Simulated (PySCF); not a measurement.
AgCl, triplet, geometry from GFN2-xTB (such geometries of metal compounds can be far from the true shape) (the triplet is an excited state: the ground state of AgCl is a closed-shell singlet) (all electrons, no relativity).

Input for PySCF:
```python
from pyscf import gto, scf

mol = gto.M(
    atom='''
Ag   -0.00000000   -0.00000000   -0.65923567
Cl    0.00000000    0.00000000    1.82259273
''',
    basis='3-21g',
    spin=2,
    verbose=4,
)

mf = scf.UHF(mol)
mf.kernel()
```

**Question.** What does this run give for the nuclear repulsion energy, <S^2>, dipole moment, number of basis functions, HOMO energy?

**Answer.** 
nuclear repulsion energy: 170.3633 Eh
<S^2>: 2.006
dipole moment: 2.20 D
number of basis functions: 49
HOMO energy: -5.51 eV

These values belong to the state on which the SCF converged, which isn't shown to be the lowest.
